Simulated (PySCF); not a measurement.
Compound: W(NCH)(CO)5, C₆HNO₅W (singlet state).
Bonds: W1–N2, W1–C5, W1–C7, W1–C9, W1–C11, W1–C13, N2–C3, C5–O6, C7–O8, C9–O10, C11–O12, C13–O14. Hydrogens: H4 on C3.

The closed-shell ground state was solved at several levels (PySCF, density fitting, gas phase). Isolated species at its PBE0-D3(BJ)/def2-SVP geometry, gas phase. Atoms past krypton carry effective core potentials; spin–orbit coupling is left out.

```tsv
level	basis functions	total energy (Eh)	HOMO (eV)	LUMO (eV)	gap (eV)	dipole (D)
KT2/pcSseg-1 (def2-TZVP on W)	249	-738.1109	-5.69	-2.67	3.02	5.80
CAM-B3LYP/def2-SVPD	298	-726.5098	-7.36	-0.85	6.51	6.57
```

**Question.** Estimate the row for PBE0/pcSseg-1 (def2-TZVP on W), a basis of 249 functions; the other rows only guide the guess.

**Answer.** Total energy -726.5370 Eh, HOMO -6.36 eV, LUMO -1.80 eV, gap 4.56 eV, dipole 6.27 D.

**Question.** Over all these levels, which gives the widest orbital gap and which the narrowest?

**Answer.** CAM-B3LYP/def2-SVPD (range-separated hybrid) has the widest, 6.51 eV, and KT2/pcSseg-1 (def2-TZVP on W) (GGA) the narrowest, 3.02 eV. Functional and basis both differ between the two, so the spread mixes both effects.

**Question.** How far do the dipole and the HOMO energy spread over the levels?

**Answer.** The dipole runs from 5.80 to 6.57 D (mean 6.21 D) and the HOMO from -7.36 to -5.69 eV.

Wall time of the runs with 14 atoms in the input: KT2/pcSseg-1 W:def2-TZVP NMR shielding, 48 s; PBE0/pcSseg-1 W:def2-TZVP NMR shielding, 50 s; TDDFT CAM-B3LYP/def2-SVPD, 5.3 min. They ran on one thread of AMD EPYC 9R45. This isn't a like-for-like benchmark. The hosts were shared with other jobs, which can slow a run.
